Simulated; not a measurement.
Reactions of CH9BGeSi (`[BH2][GeH2][CH2][SiH3]`).

Program: an electronic-structure code. Geometries: PBE0-D4/def2-TZVP. ΔE: electronic, gas phase. CCSD(T)/CBS adds triple-zeta CCSD(T) − MP2 to the extrapolated MP2 energy (def2 sets, frozen cores). This one scheme is used for every species. DFT in def2-TZVPP. B3LYP here is the variant with VWN-RPA as its local correlation; programs differ in this. Elements past krypton have def2 core potentials. For Ge, In outer-core shells are correlated without core-valence functions, which leaves a few kJ/mol of doubt a bond. Scalar relativity is left out up to krypton. One conformer a species, not always the lowest.

```csv
reaction,ωB97X-V (kcal/mol),B3LYP-D4 (kcal/mol),PBE0-D4 (kcal/mol),CCSD(T)/CBS(def2) (kcal/mol)
`[BH2][GeH2][CH2][SiH3]` + `O[SiH2]F` → `[BH2][GeH2][O][SiH2]F` + `C[SiH3]`,-12.2,-12.7,-10.1,-10.4
`[BH2][GeH2][CH2][SiH3]` + `[NH2][InH][OH]` → `[OH][InH][NH][SiH3]` + `[BH2][GeH2][CH3]`,-13.4,-13.6,-12.2,-13.5
`[BH2][GeH2][CH2][SiH3]` + `O[SiH2][NH][AlH2]` → `[AlH2][NH][SiH2]O[SiH3]` + `[BH2][GeH2][CH3]`,-24.3,-25.5,-22.4,-24.0
`[BH2][GeH2][CH2][SiH3]` + `COB(F)F` → `BB(F)OC` + `[F][GeH2][CH2][SiH3]`,19.5,20.7,22.0,22.1
```

Largest T1 diagnostic: 0.016, for `[NH2][InH][OH]`.

Wall-clock times of runs on species here (6 to 13 atoms): PBE0-D4/def2-TZVPP single point (12 runs), 0.7 to 6.5 s each; PBE0-D4/def2-TZVP vibrational analysis (9 runs), 18 s to 2.7 min each. They ran on 2 to 4 threads of various AMD EPYC, Arm Neoverse and Intel Xeon processors (where recorded). Some hosts were shared, so the times are rough. The program was a development build.
